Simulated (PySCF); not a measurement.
# Vertical excitation energies

Species: Rh(SnCl3)(CO)4, C₄Cl₃O₄RhSn (singlet state).
SMILES: `[O+]#[C-]->[Rh](<-[C-]#[O+])(<-[C-]#[O+])(<-[C-]#[O+])[Sn]([Cl])([Cl])[Cl]`

Method used: TDDFT B3LYP/def2-SVPD, vertical, gas phase, core orbitals frozen in the response, def2 core potentials past Kr in PySCF 2.14.0, density-fitted response routines. Geometry: PBE0-D3(BJ)/def2-SVP; no solvent, vibrations or thermal averaging. Spin–orbit coupling is left out.

| state | E (eV) | λ (nm) | f | main configurations (H = HOMO, L = LUMO) |
| --- | --- | --- | --- | --- |
| S1 | 3.63 | 341.7 | 0.160 | H→L (83%), H-1→L (12%) |
| S2 | 3.96 | 312.9 | 0.043 | H-1→L (45%), H→L+1 (42%), H→L (8%) |
| S3 | 4.00 | 309.8 | 0.030 | H→L+1 (56%), H-1→L (38%) |
| S4 | 4.20 | 295.2 | 0.0012 | H→L+2 (90%) |
| S5 | 4.39 | 282.4 | 0.0022 | H→L+3 (66%), H-1→L+1 (13%) |
| S6 | 4.39 | 282.1 | 0.0000 | H-2→L (99%) |
| S7 | 4.45 | 278.5 | 0.0001 | H→L+6 (79%) |
| S8 | 4.56 | 272.2 | 0.0047 | H-3→L (61%), H→L+4 (28%) |
| S9 | 4.60 | 269.6 | 0.0087 | H-4→L (92%) |

Triplets (Tamm–Dancoff): T1 2.92 eV, H→L (97%); T2 3.56 eV, H-1→L (84%); T3 3.83 eV, H→L+1 (87%); T4 4.00 eV, H→L+2 (76%), H→L+3 (11%).

The lowest singlet lies at 3.63 eV (342 nm, ultraviolet) and is strong; its leading configuration is HOMO→LUMO (83%). The lowest level is also the most intense of those listed (f = 0.160). S5/S6 lie within about 0.01 eV of each other. For S1 the Löwdin share of rhodium is 28% in HOMO and 19% in LUMO. The listed states span 0.97 eV, and the widest gap between neighbours is 0.33 eV (S1 to S2). Of the 9 states listed, 3 reach f = 0.01 and 2 stay under 0.0005. Orbital energies (eV): HOMO-3 -8.73, HOMO-2 -8.59, HOMO-1 -8.36, HOMO -7.54, LUMO -3.29, LUMO+1 -2.51, LUMO+2 -2.29. No computed singlet lies in the visible range (380 to 750 nm); the lowest, at 342 nm, stands 0.37 eV above its violet end (3.26 eV); a Tamm–Dancoff triplet lies at 424 nm, without intensity as long as spin–orbit coupling is left out. The vertical ionisation energy (ΔSCF) is 9.10 eV, 4.50 eV above S9. Orbitals of the list HOMO-3 to LUMO+2 that lie within 0.01 eV of each other are written together with a slash and their weights summed (≥ marks a lower bound); for degenerate orbitals outside that list single weights are arbitrary. The window holds the lowest 10 singlets. The highest level found (4.63 eV, f 0.049 so far) is left out, since the window may have cut off a degenerate partner.

Time: 13 min (grids of density and orbitals included); peak memory 1.7 GiB. Hardware: one thread of an Arm Neoverse V1, no GPU, on a shared host.
